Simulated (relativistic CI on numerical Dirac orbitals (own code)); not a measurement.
What each ingredient does to the levels of Mt⁶¹⁺

Base calculation: Dirac-Coulomb-Breit CI, orbitals from a KLI potential per configuration, model QED (radiative potential, 1s self-energy scaled to tabulated hydrogen-like ionisation energies), unscaled Slater integrals.

Configurations in the expansion (outside the closed core [Ar] 3d10): 4s2 4p6 4d10 4f2, 4s2 4p6 4d9 4f3, 4s2 4p5 4d10 4f3, 4s2 4p6 4d10 4f 5s, 4s2 4p6 4d10 4f 5p, 4s2 4p6 4d10 5s2, 4s 4p6 4d10 4f3, 4s2 4p6 4d9 4f2 5s, 4s2 4p6 4d10 5s 5p, 4s2 4p6 4d10 4f 5d, 4s2 4p6 4d9 4f2 5p, 4s2 4p6 4d10 4f 5f, 4s2 4p6 4d10 4f 5g, 4s2 4p6 4d10 5p 5d, 4s2 4p5 4d10 4f2 5s, 4s2 4p6 4d10 4f 6s, 4s2 4p6 4d10 4f 6p, 4s2 4p6 4d10 4f 6d, 4s2 4p6 4d10 4f 6g, 4s 4p6 4d10 4f 5s2, 4s2 4p6 4d10 4f 7s, 4s2 4p6 4d10 5s 5d, 4s2 4p6 4d9 5s2 5d, 4s2 4p6 4d10 5p2, 4s2 4p6 4d9 5s 5p2, 4s2 4p6 4d10 5d2, 4s2 4p6 4d9 5s 5d2. Double excitations out of closed p, d and f shells are left out; levels of such configurations are missing from the list, as are those of other unlisted configurations, and high levels can miss mixing partners.

The lowest level and the first level of each name with at least 55 % of one term (blank where a level has no safe partner in the second run):

| Level | Base (eV) | Shift (eV) |
| --- | --- | --- |
| 4s2 4p6 4d10 4f2 3H_4 | 0.000 | 0.000 |
| 4s2 4p6 4d10 4f2 3F_2 | 6.432 | -3.135 |
| 4s2 4p6 4d10 4f2 3P_0 | 23.337 | -7.766 |
| 4s2 4p6 4d10 4f2 3H_5 | 38.613 | -38.613 |
| 4s2 4p6 4d10 4f2 3F_3 | 42.312 | -39.015 |
| 4s2 4p6 4d10 4f2 1I_6 | 49.863 |  |
| 4s2 4p6 4d10 4f2 3P_1 | 55.137 | -39.566 |
| 4s2 4p6 4d10 4f2 3H_6 | 81.054 |  |
| 4s2 4p6 4d10 4f2 3F_4 | 82.028 |  |
| 4s2 4p6 4d10 4f2 1S_0 | 108.243 | -71.219 |
| 4s2 4p6 4d9 4f3 5G°_2 | 380.146 | -18.763 |

At this charge energies of transitions that change n are usually good to better than 1 %, and those within a shell (Δn = 0) to a few per cent.

(1) One thing was changed in a second run, which moved the levels as shown. Which?
A. configuration mixing switched off
B. only the first configuration
C. Breit term removed
D. QED terms removed
E. non-relativistic limit

Answers

(1) E. Non-relativistic limit. Without relativity the fine structure collapses and s electrons lose their extra binding.

LS names give the leading component of a level, which can be under half, so a name can repeat, a term be missing and a line seem to break the LS rules.

Run times: of two timed runs behind this, the shorter took 2.5 s of wall time and the longer 3.4 s, on one thread of Intel Xeon Platinum 8488C (Sapphire Rapids). The hosts were shared with other jobs.
